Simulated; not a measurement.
Cost and result for the atomization energy of CH₇BOSi₂ (12 atoms, 11 bonds).

```xyz
12

Si    2.4957    0.1113    0.5054
O     1.1261    0.6088   -0.3049
C    -0.1175    0.1530   -0.1403
B    -1.2792    0.5953   -0.9438
Si   -2.7200   -0.4024   -0.2824
H     2.0850   -0.7511    1.6439
H     3.3534   -0.6449   -0.4370
H     3.1953    1.3265    0.9787
H    -0.1985   -0.5899    0.6616
H    -1.2566    1.3988   -1.8227
H    -4.1512   -0.4359   -0.6923
H    -2.5325   -1.3695    0.8338
```

Charge 0, multiplicity 1. The bonds changed during the relaxation, so this is another structure than the one it started from. All single points use the PBE0-D4/def2-TZVP geometry. It is one conformer, not always the lowest. Program: an electronic-structure code. All runs use 4 threads of an Arm Neoverse V2 on a shared host. Times are those of one run each, without the atoms' runs, and a repeat can differ threefold. Electronic energies, without spin–orbit coupling; frozen cores. CCSD(T)/CBS adds CCSD(T) − MP2 in def2-TZVPP to the MP2 limit, and its time is that of the two runs behind it. T1 = 0.016; the RHF reference is unstable towards UHF. B3LYP takes the VWN-RPA correlation (the form of Gaussian; ORCA's B3LYP/G).

CCSD(T)/CBS is a level of theory with its own doubt, some kJ/mol a heavy atom from the limit and from the frozen cores, so smaller differences don't rank the functionals.

| level | functions | wall time |
| --- | --- | --- |
| PBE-D4/def2-TZVPP (with forces) | 275 | 2.8 s |
| PBE0-D4/def2-TZVPP | 275 | 3.4 s |
| r2SCAN-D4/def2-TZVPP (with forces) | 275 | 5.5 s |
| B3LYP-D4/def2-TZVPP (with forces) | 275 | 5.5 s |
| B2PLYP/def2-TZVPP | 275 | 6.5 s |
| ωB97X-V/def2-TZVPP | 275 | 8.5 s |
| ωB97M-V/def2-TZVPP (with forces) | 275 | 13 s |
| MP2/def2-QZVPP | 521 | 30 s |
| CCSD(T)/def2-TZVPP | 275 | 2.9 min |
| CCSD(T)/CBS(def2) | – | 3.4 min |

(1) What atomization energy does each give, and how far from CCSD(T)/CBS? (Estimate.)

Results:

(1) Computed: 
| level | atomization (kJ/mol) | difference from CCSD(T)/CBS | per bond |
| --- | --- | --- | --- |
| PBE-D4/def2-TZVPP (with forces) | 4118.1 | 65.7 | 6.0 |
| PBE0-D4/def2-TZVPP | 4048.2 | -4.2 | -0.4 |
| r2SCAN-D4/def2-TZVPP (with forces) | 4089.6 | 37.2 | 3.4 |
| B3LYP-D4/def2-TZVPP (with forces) | 4074.3 | 21.9 | 2.0 |
| B2PLYP/def2-TZVPP | 4021.9 | -30.5 | -2.8 |
| ωB97X-V/def2-TZVPP | 4064.9 | 12.5 | 1.1 |
| ωB97M-V/def2-TZVPP (with forces) | 4064.1 | 11.7 | 1.1 |
| MP2/def2-QZVPP | 4057.9 | 5.5 | 0.5 |
| CCSD(T)/def2-TZVPP | 3950.1 | -102.3 | -9.3 |
| CCSD(T)/CBS(def2) | 4052.4 | 0.0 | 0.0 |

The D4 term adds +41.7 kJ/mol with B3LYP and +22.0 kJ/mol with PBE0; it sums over pairs of atoms, weighted by their polarisabilities, and B3LYP, whose exchange is more repulsive, gets the larger term. In def2-TZVPP, CCSD(T) changes the Hartree–Fock value by +977.9 kJ/mol (the triples alone add +67.8 kJ/mol) and MP2 changes it by +1024.3 kJ/mol; breaking electron pairs costs correlation energy, which Hartree–Fock lacks. From PBE to PBE0 (25 % exact exchange), in def2-TZVPP and without D4, the atomization energy moves by −66.1 kJ/mol: exact exchange takes away binding that semilocal exchange gives to molecules.
